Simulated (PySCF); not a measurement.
Run record: geometry optimisation, `C([Te]C=C)BCl`.

Computed with PBE0-D3(BJ)/def2-SVP geometry optimisation, gas phase, def2 core potentials past Kr (PySCF 2.14.0). Start geometry: GFN2-xTB. A driver script takes a list of jobs; this job's settings line and coordinates (Å) are shown.

Input:
```
{"job": {"xc": "PBE0", "basis": "def2-SVP", "d3": "d3bj", "grid": 1, "maxiter": 30, "shake": 0.01, "kind": "geom"}, "charge": 0, "multiplicity": 1}
C      2.361130    -0.904310    -0.939850
C      1.200400    -0.307860    -0.593850
Te     0.431060    -0.220230     1.383470
C     -1.127650     1.183370     0.877710
B     -2.042200    -0.052640     0.559230
Cl    -2.116970    -0.656330    -1.043880
H      2.669920    -0.897020    -1.973230
H      3.010420    -1.349060    -0.237300
H      0.554230     0.161550    -1.303350
H     -0.816320     1.820710     0.090980
H     -1.390920     1.757020     1.777510
H     -2.693410    -0.563470     1.393540
```

Output:
```
step   0  E = -870.43454182  max force = 0.038957
step   1  E = -870.44098583  max force = 0.010144
step   2  E = -870.44182747  max force = 0.004604
step   3  E = -870.44204371  max force = 0.001576
step   4  E = -870.44216553  max force = 0.002265
step   5  E = -870.44235827  max force = 0.001928
step   6  E = -870.44263621  max force = 0.001890
step   7  E = -870.44272438  max force = 0.001142
step   8  E = -870.44282904  max force = 0.001179
step   9  E = -870.44287894  max force = 0.001318
step  10  E = -870.44289888  max force = 0.000939
step  11  E = -870.44290762  max force = 0.000556
step  12  E = -870.44291217  max force = 0.000398
optimisation converged
```

Energies in Eh; «max force» is the largest Cartesian gradient component in Eh/bohr.

How much energy does the optimisation release, in kJ/mol?

E(step 0) − E(last step) = 0.008370 Eh, which is 22.0 kJ/mol.

Give the first gradient maximum in eV/Å.

With 1 Eh/bohr = 51.422 eV/Å, 2.003 eV/Å.

Summary of the converged run: final energy -870.44291 Eh after 12 steps; dipole 2.32 D.

How long does this job take on Intel Xeon Platinum 8259CL at 2.50 GHz, one thread (shared host)? And the peak memory of the process?

About 3.3 min, with 0.54 GiB resident at the peak, the Python interpreter and its libraries included.
Labels such as C1 count atoms from 1, the log's own numbers from 0.
